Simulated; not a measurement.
`C=C[CH2][GeH2][F]`. Charge 0, multiplicity 1.

Z-matrix (Å, degrees):
```
C
C 1 1.487
Ge 1 1.956 2 111.3
H 1 1.094 2 111.5 3 -118.5
H 1 1.094 2 111.6 3 120.6
C 2 1.327 1 125.1 3 -109.6
H 2 1.088 1 115.9 3 68.6
F 3 1.748 1 105.7 2 -59.6
H 3 1.539 1 113.4 2 -174.8
H 3 1.536 1 112.9 2 55.6
H 6 1.086 2 121.6 1 -1.7
H 6 1.083 2 121.3 1 178.5
```

List the harmonic frequencies (cm⁻¹, unscaled) at PBE0-D4/def2-TZVP. (An estimate is asked.)

The program gave: 50, 89, 149, 259, 391, 488, 557, 645, 679, 709, 771, 828, 865, 942, 954, 1031, 1067, 1178, 1218, 1329, 1426, 1458, 1716, 2150, 2168, 3056, 3111, 3151, 3163, 3243.

Is this a minimum?

Yes, all 30 modes are real.

Give the ideal-gas thermochemistry at 298.15 K and 1 bar (rigid rotor, harmonic oscillator; point group C1, symmetry number 1).

Zero-point energy 232.3 kJ/mol; H(298) − E = 253.4 kJ/mol; entropy 356.0 J/(mol·K), of which translation 170.0, rotation 114.2, vibration 71.8; G(298) − E = 147.2 kJ/mol. Modes under 100 cm⁻¹ are hindered rotations or soft bends, so the harmonic entropy is rough.

And at 400, 500, 600, 800 and 1000 K?


| T (K) | H − E (kJ/mol) | S (J/mol/K) | G − E (kJ/mol) |
| --- | --- | --- | --- |
| 400 | 265.9 | 392.0 | 109.1 |
| 500 | 280.5 | 424.5 | 68.3 |
| 600 | 297.0 | 454.6 | 24.3 |
| 800 | 334.4 | 508.1 | -72.1 |
| 1000 | 376.1 | 554.5 | -178.5 |

Wall-clock times of runs on this molecule (12 atoms): PBE0-D4/def2-TZVP relaxation, 35 s; PBE0-D4/def2-TZVP vibrational analysis, 3.7 min. They ran on 4 threads of Arm Neoverse V1. The hosts were shared, so the times are rough. The program was a development build.
